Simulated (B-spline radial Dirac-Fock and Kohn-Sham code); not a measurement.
## Bh²⁺: L3-M45M45 lines in intermediate coupling

System: bohrium as Bh²⁺, 1s2 2s2 2p6 3s2 3p6 3d10 4s2 4p6 4d10 4f14 5s2 5p6 5d10 5f14 6s2 6p6 6d4 7s1 (predicted ground configuration).

These are calculated numbers from a B-spline atomic structure program; the model is Dirac-Fock energy differences between relaxed states, corrected for Breit and QED terms. The two-hole levels come from diagonalising the Coulomb interaction among the jj configurations; intensities are independent-particle Coulomb rates. Kinetic energies are from the vacuum level. Correlation and solid-state effects are left out. Open outer shells are spectators and are not coupled to the holes.

```tsv
kinetic energy (eV)	J	leading jj holes (weight)	leading LS term (weight)
12678.9	0	M4M4 (1.00)	³P0 (0.57)
12715.4	2	M4M4 (1.00)	³F2 (0.65)
13060.5	4	M4M5 (1.00)	¹G4 (0.82)
13061.6	1	M4M5 (1.00)	³P1 (1.00)
13068.6	2	M4M5 (1.00)	³P2 (0.51)
13083.6	3	M4M5 (1.00)	³F3 (1.00)
13393.8	0	M5M5 (1.00)	¹S0 (0.57)
13425.4	2	M5M5 (1.00)	¹D2 (0.48)
13438.3	4	M5M5 (1.00)	³F4 (0.82)
```

The intensity is shared as follows: 13060.5 eV 47.3 %, 13438.3 eV 26.0 %, 13083.6 eV 8.2 %, 13425.4 eV 7.5 %, 13068.6 eV 6.1 %, 12715.4 eV 2.6 %, 13393.8 eV 1.4 %, 12678.9 eV 0.5 %, 13061.6 eV 0.4 %.

The strongest line, by its leading LS label ¹G4, lies at 13060.5 eV. The mean weight of the leading component is 1.00 in jj and 0.71 in LS coupling, so jj labels describe these levels better.

Run: 84 s of CPU time on 1 thread of Intel(R) Xeon(R) Platinum 8375C CPU @ 2.90GHz (shared host), peak memory 0.70 GiB.
